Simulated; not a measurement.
Program: an electronic-structure code. Geometries: PBE0-D4/def2-TZVP. ΔE: electronic, gas phase. CCSD(T)/CBS adds triple-zeta CCSD(T) − MP2 to the extrapolated MP2 energy (def2 sets, frozen cores). DFT in def2-TZVPP. For Se outer-core shells are correlated without core-valence functions, which leaves a few kJ/mol of doubt a bond. Scalar relativity is left out up to krypton. Each species was taken in one conformer, which may not be the lowest.

`C=CC(N)[SeH]` + `CO[SiH](Cl)Cl` → `CO[Si](Cl)(Cl)[SeH]` + `C=CCN`  (formal exchange of groups at the Se–C bond)

| level | ΔE (kJ/mol) |
| --- | --- |
| ωB97X-V | -83.7 |
| B2PLYP | -80.3 |
| HF/def2-TZVPP | -84.8 |
| CCSD/def2-TZVPP | -79.9 |
| HF/def2-QZVPP | -84.8 |
| HF/CBS(def2) | -84.7 |
| MP2/CBS(def2) | -85.5 |
| CCSD/CBS(def2) | -85.9 |

Task: What does CCSD(T)/CBS give? (An estimate is asked.)

Result: The calculation gave: -84.5 kJ/mol. The listed levels differ from it by 0.8, 4.2, -0.3, 4.6, -0.3, -0.2, -1.0, -1.4 kJ/mol.

Largest T1 diagnostic among the species: 0.010.

In def2-TZVPP, CCSD(T) changes the Hartree–Fock value by +6.3 kJ/mol (the triples alone add +1.4 kJ/mol) and MP2 changes it by +5.3 kJ/mol. From PBE to PBE0 (25 % exact exchange), in def2-TZVPP and without D4, ΔE moves by −4.3 kJ/mol.

CCSD(T)/CBS has its own doubt, a few kJ/mol and more with outer-core shells, so smaller differences from it don't rank the levels.

Wall-clock times of runs on species here (9 to 12 atoms): PBE0-D4/def2-TZVPP single point (4 runs), 1.4 to 5.5 s each on 2 to 4 threads, plus one NVIDIA H100 GPU for one of the runs; PBE0-D4/def2-TZVP vibrational analysis (2 runs), 86 s to 2.3 min each on 2 to 4 threads. They ran on various AMD EPYC and Arm Neoverse processors (where recorded). Some hosts and some GPUs were shared, so the times are rough. The program was a development build.
